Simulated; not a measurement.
Reactions of `[GeH3][CH2][GeH3]`.

Isolated molecules relaxed with PBE0-D4/def2-TZVP; ΔE leaves out vibrations. CCSD(T)/CBS is the MP2 limit (def2-TZVPP, def2-QZVPP) plus CCSD(T) − MP2 in def2-TZVPP, frozen cores. This one scheme is used for every species. DFT in def2-TZVPP. For Ge, Se outer-core shells are correlated without core-valence functions, which leaves a few kJ/mol of doubt a bond. Scalar relativity is left out up to krypton. Each species was taken in one conformer, which may not be the lowest.

```csv
reaction,CCSD(T)/CBS(def2) (kcal/mol)
`[GeH3][CH2][GeH3]` → `[CH3][GeH2][GeH3]`,-9.7
`[GeH3][CH2][GeH3]` + `[OH][GeH3]` → `[GeH3][O][GeH3]` + `[CH3][GeH3]`,?
`[GeH3][CH2][GeH3]` + `C[O][AlH2]` → `C[O][AlH][GeH3]` + `[CH3][GeH3]`,-9.8
`[GeH3][CH2][GeH3]` + `CO[Si](F)(Cl)Cl` → `F[Si](Cl)(Cl)[O][GeH3]` + `C[CH2][GeH3]`,?
`[GeH3][CH2][GeH3]` + `OC(=S)OC[SiH3]` → `OC(=S)[O][GeH3]` + `[SiH3]C[CH2][GeH3]`,-21.3
`[GeH3][CH2][GeH3]` + H₂S → `S[CH2][GeH3]` + GeH₄,11.9
`[GeH3][CH2][GeH3]` + `O[SiH](O)O[SiH](F)F` → `F[SiH](F)[O][GeH3]` + `O[SiH](O)[CH2][GeH3]`,?
`[GeH3][CH2][GeH3]` + `OCC(F)(F)F` → `F[C](F)(F)[GeH3]` + `OC[CH2][GeH3]`,13.1
`[GeH3][CH2][GeH3]` + `[SiH3]S` → `[SiH3][S][GeH3]` + `[CH3][GeH3]`,-14.4
`[GeH3][CH2][GeH3]` + `O=C[SeH]` → `O=C[Se][GeH3]` + `[CH3][GeH3]`,-18.4
```

Question: Fill in the missing values. (Best estimate.)

Answer: Computed: `[GeH3][CH2][GeH3]` + `[OH][GeH3]` → `[GeH3][O][GeH3]` + `[CH3][GeH3]`: -9.5 kcal/mol; `[GeH3][CH2][GeH3]` + `CO[Si](F)(Cl)Cl` → `F[Si](Cl)(Cl)[O][GeH3]` + `C[CH2][GeH3]`: -23.5 kcal/mol; `[GeH3][CH2][GeH3]` + `O[SiH](O)O[SiH](F)F` → `F[SiH](F)[O][GeH3]` + `O[SiH](O)[CH2][GeH3]`: +18.2 kcal/mol.

Largest T1 diagnostic: 0.015, for `OC(=S)OC[SiH3]`.

Wall-clock times of runs on species here (3 to 14 atoms): PBE0-D4/def2-TZVPP single point (26 runs), 0.25 to 5.5 s each on 2 to 4 threads, plus one NVIDIA H100 GPU for 5 of the runs; PBE0-D4/def2-TZVP vibrational analysis (19 runs), 2.9 s to 3.6 min each on 2 to 4 threads, plus one NVIDIA H100 GPU for 2 of the runs. They ran on various AMD EPYC, Arm Neoverse and Intel Xeon processors (where recorded). Some hosts and some GPUs were shared, and the program was a development build.
